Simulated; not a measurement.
[RuCp2]+ (C10H10Ru⁺). The state is a doublet with charge 1. Geometry r2SCAN-D4/def2-SVP.

```xyz
21

Ru    0.000    0.000    0.000
C     2.063   -0.599   -0.619
C     1.156   -1.169   -1.560
C     0.287   -2.050   -0.850
C     0.652   -2.030    0.537
C     1.759   -1.126    0.682
H     2.845    0.126   -0.851
H     1.122   -0.958   -2.630
H    -0.529   -2.627   -1.290
H     0.198   -2.621    1.333
H     2.295   -0.910    1.607
C    -1.113    1.202    1.564
C    -2.040    0.589    0.668
C    -1.787    1.089   -0.656
C    -0.693    2.014   -0.570
C    -0.285    2.079    0.804
H    -1.042    1.021    2.637
H    -2.805   -0.138    0.945
H    -2.349    0.841   -1.558
H    -0.271    2.590   -1.395
H     0.537    2.678    1.200
```

In the def2 sets Ru takes a core potential; there is no spin–orbit coupling. At PBE-D4/def2-SVP, PBE-D4/def2-TZVP the gap within one spin of the charge 1 doublet nearly closes, so an electron or hole may be smeared out by delocalisation error.

Problem. Estimate the α-spin orbital energies around the gap (eV) with PBE-D4/def2-SVP, PBE-D4/def2-TZVP, r2SCAN-D4/def2-TZVP, PBE0-D4/def2-SVP, PBE0-D4/def2-TZVP.

Solution. 
```tsv
orbital	PBE-D4/def2-SVP	PBE-D4/def2-TZVP	r2SCAN-D4/def2-TZVP	PBE0-D4/def2-SVP	PBE0-D4/def2-TZVP
HOMO−5	-12.52	-12.42	-12.63	-13.79	-13.66
HOMO−4	-11.42	-11.41	-11.81	-13.03	-12.96
HOMO−3	-10.94	-10.88	-11.03	-12.40	-12.33
HOMO−2	-10.91	-10.82	-11.01	-12.16	-12.03
HOMO−1	-10.87	-10.81	-10.92	-11.83	-11.73
HOMO	-10.51	-10.39	-10.64	-11.82	-11.73
LUMO	-6.57	-6.54	-6.43	-5.61	-5.52
LUMO+1	-6.52	-6.44	-6.31	-5.59	-5.51
LUMO+2	-4.57	-4.54	-4.23	-3.44	-3.41
LUMO+3	-4.54	-4.51	-4.19	-3.40	-3.37
LUMO+4	-3.90	-3.94	-3.63	-2.78	-2.97
LUMO+5	-3.72	-3.78	-3.46	-2.73	-2.86
β HOMO	-10.04	-9.96	-10.09	-11.56	-11.44
β LUMO	-9.90	-9.84	-9.40	-8.36	-8.29
```

Wall-clock times with 21 atoms in the input: PBE-D4/def2-SVP single point, 17 s; PBE0-D4/def2-SVP single point, 26 s; PBE-D4/def2-TZVP single point, 35 s; r2SCAN-D4/def2-TZVP single point, 63 s; PBE0-D4/def2-TZVP single point, 2.1 min. They ran on 4 threads of Intel Xeon at 2.6 GHz. Launch command: `dft run in.yaml --threads 4 --pin off --events-out ev --progress --plain --max-ram 6963MiB`. This isn't a like-for-like benchmark. The hosts were shared, so the times are rough. The program was a development build.
